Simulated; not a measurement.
CH8BFSi2, SMILES `B[SiH2][SiH](C)F`, relaxed with RKS PBE0-D4/def2-TZVP from a PBE-D4/def2-SVP geometry. The force threshold is 0.005 eV/Å; the program also tests the step.

Charge 0, multiplicity 1.

Start:

```xyz
13

B     0.926    1.741   -1.449
Si   -0.416    0.274   -1.526
Si    0.413   -0.788    0.438
C    -0.839   -0.877    1.833
F     1.675    0.180    0.926
H     2.014    1.610   -1.975
H     0.712    2.741   -0.792
H    -1.854    0.650   -1.283
H    -0.326   -0.685   -2.684
H     1.002   -2.145    0.154
H    -0.366   -1.256    2.762
H    -1.664   -1.566    1.556
H    -1.277    0.120    2.040
```

```tsv
step	energy (eV)	largest force (eV/Å)	largest move (Å)
1	-20307.5648	0.800	0.000
2	-20307.6201	0.721	0.060
3	-20307.6374	0.182	0.050
4	-20307.6424	0.042	0.037
5	-20307.6438	0.059	0.041
6	-20307.6448	0.062	0.034
7	-20307.6454	0.051	0.026
8	-20307.6456	0.011	0.017
9	-20307.6457	0.006	0.004
10	-20307.6457	0.010	0.007
11	-20307.6457	0.017	0.014
13	-20307.6460	0.045	0.025
15	-20307.6468	0.090	0.012
17 (rejected)	-20307.6418	0.310	0.196
19	-20307.6507	0.158	0.098
21	-20307.6545	0.019	0.047
23 (rejected)	-20307.6424	0.406	0.197
25	-20307.6601	0.081	0.098
27	-20307.6621	0.031	0.032
29 (rejected)	-20307.6628	0.083	0.114
31	-20307.6638	0.031	0.030
33	-20307.6639	0.021	0.017
35	-20307.6640	0.014	0.006
37	-20307.6640	0.006	0.004
38	-20307.6640	0.004	0.003
```

End:

```xyz
13

B     1.116    1.624   -1.923
Si   -0.423    0.584   -1.212
Si    0.421   -0.471    0.724
C    -0.914   -1.279    1.736
F     1.155    0.637    1.634
H     1.939    1.095   -2.611
H     1.295    2.761   -1.606
H    -1.608    1.395   -0.814
H    -0.877   -0.527   -2.098
H     1.460   -1.469    0.346
H    -0.490   -1.736    2.633
H    -1.405   -2.062    1.151
H    -1.671   -0.553    2.039
```

It took 110 s on 4 threads of an AMD EPYC 7B13 on a shared host, with 0.65 GiB of host memory at the peak.
